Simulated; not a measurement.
The mendelevium ion Md33+, 68 electrons, occupied as [Xe] 4f14 (the NIST ground configuration).

Calculated with a radial shooting solver on a logarithmic mesh with Libxc functionals: non-relativistic Kohn-Sham, LDA (Slater exchange, Perdew-Wang correlation), spin-unpolarised, spherical densities, point nucleus; relativity is left out, which matters for an element this heavy.

Energy parts (eV):
part                       energy
total                  -858263.84
kinetic                 858091.34
electron-nucleus      -1965699.51
Hartree                 261697.60
exchange-correlation    -12353.26

Orbitals (lengths in bohr, moments of r in powers of bohr):
\begin{tabular}{lrrr}
orbital & occ. & eigenvalue (eV) & <r^2> \\ \hline
1s & 2 & -122898.4 & 0.0002992 \\
2s & 2 & -22559.64 & 0.004560 \\
2p & 6 & -21932.15 & 0.003338 \\
3s & 2 & -6590.664 & 0.02701 \\
3p & 6 & -6277.234 & 0.02450 \\
3d & 10 & -5691.230 & 0.01835 \\
4s & 2 & -2435.329 & 0.1155 \\
4p & 6 & -2285.322 & 0.1143 \\
4d & 10 & -2004.590 & 0.1098 \\
4f & 14 & -1613.473 & 0.09550 \\
5s & 2 & -1193.532 & 0.3942 \\
5p & 6 & -1126.054 & 0.4074 \\
5d & 0 & -1003.049 & 0.4337 \\
6s & 0 & -712.6759 & 1.036 \\
\end{tabular}

The highest occupied level is 5p at -1126.1 eV. Summed over all electrons, <r^2> = 6.999 bohr^2, which gives a Langevin (diamagnetic) susceptibility term of -5.54 x 10^-6 cm^3/mol. Virial ratio -V/T = 2.00020. The density falls to 0.001 e/bohr^3 at r = 1.38 bohr. For comparison, the ionisation energy in NIST's Atomic Spectra Database is 1160 eV (theoretical). In exact Kohn-Sham theory the highest level is minus the ionisation energy, but local and semilocal functionals leave it too shallow, through self-interaction and a potential that decays too fast; potentials with the right tail come closer. The electron density at the nucleus is 7.454e+05 e/bohr^3.

The calculation behind this took 0.1 s (wall time) on one thread (processor not recorded).
